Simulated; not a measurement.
Reaction (formal exchange of groups at the Si–S bond): `C[SiH2]SB(O)O` + `C1[SiH2][SiH2]1` → `C[SiH2]C1[SiH2][SiH2]1` + `OB(O)S`

Program: an electronic-structure code. Geometries: PBE0-D4/def2-TZVP. ΔE: electronic, gas phase. CCSD(T)/CBS adds triple-zeta CCSD(T) − MP2 to the extrapolated MP2 energy (def2 sets, frozen cores). DFT in def2-TZVPP. Each species was taken in one conformer, which may not be the lowest. Close contacts that the SMILES don't draw, and that count in the energies: H···Si 1.62 Å in `C[SiH2]C1[SiH2][SiH2]1`.

`C[SiH2]SB(O)O`:

Z-matrix (Å, degrees):
```
C
Si 1 1.862
H 1 1.092 2 110.6
H 1 1.094 2 110.1 3 -119.8
H 1 1.091 2 110.1 3 120.4
S 2 2.152 1 112.6 3 -57.1
H 2 1.487 1 110.7 3 57.7
H 2 1.484 1 111.5 3 179.1
B 6 1.826 2 100.7 1 -67.5
O 9 1.361 6 120.5 2 2.2
O 9 1.364 6 120.8 2 -177.8
H 10 0.962 9 111.9 6 -178.8
H 11 0.959 9 114.0 6 0.9
```

`C1[SiH2][SiH2]1`:

Z-matrix (Å, degrees):
```
C
Si 1 1.897
Si 1 1.897 2 72.6
H 1 1.088 2 117.1 3 112.0
H 1 1.088 2 117.1 3 -112.1
H 2 1.482 1 116.2 3 -111.6
H 2 1.482 1 116.2 3 111.6
H 3 1.482 1 116.2 2 111.6
H 3 1.482 1 116.2 2 -111.6
```

`C[SiH2]C1[SiH2][SiH2]1`:

Cartesian coordinates in Å:
```
C 1.613 -1.310 0.405
Si 1.434 0.536 0.166
C -0.305 0.982 -0.330
Si -1.026 -0.040 -1.862
Si -1.730 0.234 0.527
H 0.999 -1.670 1.234
H 1.319 -1.850 -0.498
H 2.653 -1.564 0.626
H 1.812 1.243 1.424
H 2.372 0.993 -0.899
H -0.443 2.056 -0.465
H -2.216 0.897 -2.058
H -2.068 -0.831 -0.652
H -1.484 -0.737 1.619
H -2.930 1.062 0.763
```

`OB(O)S`:

```xyz
7

O     0.138   -0.837   -0.854
B    -0.075    0.273   -0.089
O    -0.414    1.438   -0.695
S     0.055    0.347    1.733
H     0.374   -1.628   -0.369
H    -0.469    1.344   -1.650
H     0.390   -0.938    1.924
```

| level | ΔE (kJ/mol) |
| --- | --- |
| PBE | 88.6 |
| MP2/CBS(def2) | 91.1 |

**Question.** What does CCSD(T)/CBS give? (Estimate.)

**Answer.** The calculation gave: +85.7 kJ/mol. The listed levels differ from it by 2.9, 5.4 kJ/mol.

Largest T1 diagnostic among the species: 0.014.

From PBE to PBE0 (25 % exact exchange), in def2-TZVPP and without D4, ΔE moves by +4.6 kJ/mol. The D4 term adds −9.1 kJ/mol with B3LYP and −4.9 kJ/mol with PBE0; it sums over pairs of atoms, weighted by their polarisabilities, and B3LYP, whose exchange is more repulsive, gets the larger term.

B3LYP here is the variant with VWN-RPA as its local correlation; programs differ in this.

CCSD(T)/CBS has its own doubt, a few kJ/mol and more with outer-core shells, so smaller differences from it don't rank the levels.

Wall-clock times of runs on species here (7 to 15 atoms): PBE0-D4/def2-TZVPP single point (4 runs), 2.2 to 3.9 s each on 2 threads, plus one NVIDIA H100 GPU for 2 of the runs; CCSD(T)/def2-TZVPP single point (4 runs), 8.5 to 57 s each on 2 threads, plus one NVIDIA H100 GPU for 2 of the runs; PBE0-D4/def2-TZVP relaxation (4 runs), 18 to 35 s each on 2 threads, plus one NVIDIA H100 GPU for 2 of the runs; PBE0-D4/def2-TZVP vibrational analysis (2 runs), 73 to 88 s each on 2 threads. They ran on AMD EPYC 7B13 or AMD EPYC 7R13 (where recorded). Some hosts and some GPUs were shared, and the program was a development build.
